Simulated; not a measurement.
`C[CH2][SbH2]` + `NC(F)([SiH3])S` → `C[CH2][SbH][SH]` + `NC(F)[SiH3]`  (redistribution)

Isolated molecules relaxed with PBE0-D4/def2-TZVP; ΔE leaves out vibrations. CCSD(T)/CBS is the MP2 limit (def2-TZVPP, def2-QZVPP) plus CCSD(T) − MP2 in def2-TZVPP, frozen cores. DFT in def2-TZVPP. def2 core potentials past Kr. For Sb outer-core shells are correlated without core-valence functions, which leaves a few kJ/mol of doubt a bond. Each species was taken in one conformer, which may not be the lowest.

| level | ΔE (kJ/mol) |
| --- | --- |
| PBE0-D4 | -96.9 |
| MP2/CBS(def2) | -103.6 |

Question: What does CCSD(T)/CBS give? (An estimate is asked.)

Answer: the program gave: -99.3 kJ/mol. The listed levels differ from it by 2.4, -4.3 kJ/mol.

Largest T1 diagnostic among the species: 0.013.

The D4 term adds +4.8 kJ/mol with B3LYP and +2.4 kJ/mol with PBE0; it sums over pairs of atoms, weighted by their polarisabilities, and B3LYP, whose exchange is more repulsive, gets the larger term. In def2-TZVPP, CCSD(T) changes the Hartree–Fock value by +16.9 kJ/mol (the triples alone add +2.7 kJ/mol) and MP2 changes it by +12.7 kJ/mol.

B3LYP here is the variant with VWN-RPA as its local correlation; programs differ in this.

CCSD(T)/CBS has its own doubt, a few kJ/mol and more with outer-core shells, so smaller differences from it don't rank the levels.

Wall-clock times of runs on species here (10 to 11 atoms): PBE0-D4/def2-TZVPP single point (4 runs), 3.4 to 4.2 s each; MP2/def2-QZVPP single point (4 runs), 24 to 31 s each; PBE0-D4/def2-TZVP vibrational analysis (3 runs), 2 to 3 min each; CCSD(T)/def2-TZVPP single point (4 runs), 2.1 to 3.8 min each. They ran on 2 to 4 threads of Arm Neoverse V1 (where recorded). Some hosts were shared with other jobs. The program was a development build.
